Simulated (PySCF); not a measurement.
Highest occupied level (eV) of eight compounds of closed-shell metals: PBE beside M06-2X, computed with PySCF for isolated molecules in the bases named; differences from unrounded values. The eight are the first of their class met in an unordered collection, after screening for sound electronic states; none was chosen by its value. Each molecule has one DFT geometry for both levels.

```
molecule                                                                                                                                        basis  M06-2X    PBE  difference
------------------------------------------------------------------------------------------------------------------------------------------  ---------  ------  -----  ----------
Al(OH)(PH2)2 (AlH₅OP₂), SMILES [PH2][Al]([OH])[PH2]                                                                                         def2-TZVP   -7.84  -5.90        1.93
Al(CF3)(Cl)2 (CAlCl₂F₃), SMILES F[C](F)(F)[Al]([Cl])[Cl]                                                                                    def2-TZVP  -10.78  -7.80        2.97
CH₃BrOZn, SMILES C[O][Zn][Br]                                                                                                               def2-TZVP   -9.24  -6.21        3.03
Ga(F)(OH)2(SH2) (FGaH4O2S), SMILES S.[OH][Ga]([F])[OH] (of its parts, which are bonded in the computed structure), neutral, multiplicity 1  def2-TZVP  -10.12  -6.87        3.24
Ga(Br)2(OH) (Br₂GaHO), SMILES [OH][Ga]([Br])[Br]                                                                                            def2-TZVP   -9.95  -7.41        2.54
CH7GaN2, SMILES [NH2][Ga]([NH2])[CH3]                                                                                                       def2-TZVP   -8.02  -5.15        2.87
Ga(Me)(PH2)2 (CH₇GaP₂), SMILES [PH2][Ga]([CH3])[PH2]                                                                                        def2-TZVP   -7.71  -5.80        1.91
Al(F)(Br)(OMe) (CH₃AlBrFO), SMILES C[O][Al]([F])[Br]                                                                                        def2-TZVP  -10.12  -7.12        3.00
```

PBE lies below M06-2X in 0 and above it in 8 of the eight; the mean signed difference is 2.69 and the largest 3.24 eV.
